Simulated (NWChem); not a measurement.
```tsv
	SMILES	formula	geometry optimised at
A	[NH2][Al]([NH2])[OH]	AlN2H5O	PBE-D3(BJ)/def2-SVP
B	C[Te]N	CH5NTe	PBE0/def2-SVP
C	[SiH2](Cl)CC=O	C2H5ClOSi	PBE0/def2-SVP
D	F[Si](F)(F)I	SiIF3	PBE0/def2-SVP
```

Problem. Rank by dipole moment, lowest first, as NWChem gives it at PW6B95/def2-SVP; def2 core potentials past Kr. Flexible species stand in one conformer each, which need not be the lowest.

Solution. D (1.35 D), A (1.68 D), B (1.99 D), C (2.34 D)
